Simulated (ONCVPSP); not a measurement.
# At, ONCV: configuration errors across variants

```
Element                 : At
Generator               : ONCVPSP 4.0.1
Type                    : optimised norm-conserving Vanderbilt (ONCV)
Functional              : LDA (Perdew-Wang 92)
Relativity              : scalar-relativistic
Frozen core             : [Xe] 4f14
Valence charge          : 17
Reference configuration : 5d10 6s2 6p5
Partial waves           : 6s: rc 1.85 bohr, ncon 4, nbas 8, qcut 3 1/bohr, 2 projectors, debl 2.1 Ha; 6p: rc 1.75 bohr, ncon 4, nbas 8, qcut 3.8 1/bohr, 2 projectors, debl 1.4 Ha; 5d: rc 1.25 bohr, ncon 3, nbas 7, qcut 8.7 1/bohr, 2 projectors, debl 0.4 Ha
Local potential         : polynomial inside 0.85 bohr (lpopt 3, dvloc0 1 Ha)
Core correction         : polynomial model core, fcfact 0.2
```

In the d channel the program set the typed energies aside and used -1.460, 0.250 Ha.

All-electron excitation energies from the reference (eV): (1) 5d10 6s2 6p4 10.687; (2) 5d10 6s2 6p3 29.644; (3) 5d10 6s2 6p2 57.595; (4) 5d9 6s2 6p6 34.709.

1 further variants failed, have other tests or another functional or relativity, and are left out.

A true bound ghost makes a file unfit for plane-wave use even where its test errors are small: the radial tests pick states by their node count and pass the ghost by.

Errors AE − PS in meV (a dash: test not solved or not reliable):

```csv
change,(1),(2),(3),(4),bound ghosts,GHOST(+) flags above zero
base,-5.4,-15,-29,-258,"s, p","s, p"
d: qcut 12.5,-5.4,-15,-29,-255,"s, p","s, p"
s: debl 0.8,-5.4,-15,-29,-257,"s, p","s, p"
p: rc 2.26,-5.4,-15,-30,-213,"s, p",s
```

Q: Give the same row for: p: nbas 7.

A: -5.3, -15, -29, -252; bound ghosts: s, p; GHOST(+) flags above zero: s, p.

Run times: 5 timed runs behind this needed 3.8 to 4 s of wall time each (median 4 s), on one thread (processor not recorded).
